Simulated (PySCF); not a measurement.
The multiplicity was assumed; other spin states weren't computed. def2 core potentials replace the inner electrons of W.

Delta-SCF ions had no search for a lower state. Excitations are Tamm–Dancoff values on a coarser integration grid. The basis has no diffuse functions, so Rydberg states are missing or too high.

C6H18W (charge 0, multiplicity 1)

Calculation: TPSSh-D3(BJ)/def2-TZVP // PBE-D3(BJ)/def2-SVP (PySCF 2.14.0).

```json
{
 "HOMO": "-6.40 eV",
 "dipole_moment": "1.58 D",
 "LUMO": "-2.46 eV",
 "HOMO–LUMO gap": "3.94 eV",
 "S1 excitation (TDA)": "3.49 eV",
 "S1 oscillator strength": "0.010",
 "T1 excitation (TDA)": "2.85 eV",
 "S1–T1 gap (TDA)": "0.64 eV",
 "vertical ionisation energy (Delta-SCF)": "8.41 eV",
 "charge on the central atom (Mulliken)": "0.82 e",
 "total_energy": "-306.6394 Ha",
 "cost": "roughly 80 core-minutes"
}
```

```xyz
25

W      0.0011    -0.0007    -0.2173
C      1.5429     0.1207     1.3497
H      1.2035     0.0454     2.3983
H      2.3227    -0.6486     1.1666
H      2.0081     1.1208     1.1990
C     -0.8819     1.2877     1.3344
H     -0.6052     2.3462     1.1432
H     -1.9799     1.1888     1.1797
H     -0.6516     1.0409     2.3863
C     -0.6803    -1.3954     1.3440
H     -1.7342    -1.6872     1.1499
H     -0.0445    -2.2979     1.2007
H     -0.5873    -1.0628     2.3932
C      1.8384    -0.0032    -1.3052
H      2.3485    -0.9859    -1.2174
H      1.4974     0.1106    -2.3619
H      2.5700     0.7979    -1.0851
C     -0.9109     1.5818    -1.3236
H     -0.8345     1.2205    -2.3769
H     -1.9713     1.8170    -1.1099
H     -0.3150     2.5156    -1.2413
C     -0.9086    -1.5914    -1.3134
H     -2.0156    -1.5427    -1.2360
H     -0.6298    -1.3529    -2.3675
H     -0.5818    -2.6251    -1.0899
```
Charge 0, spin multiplicity 1.
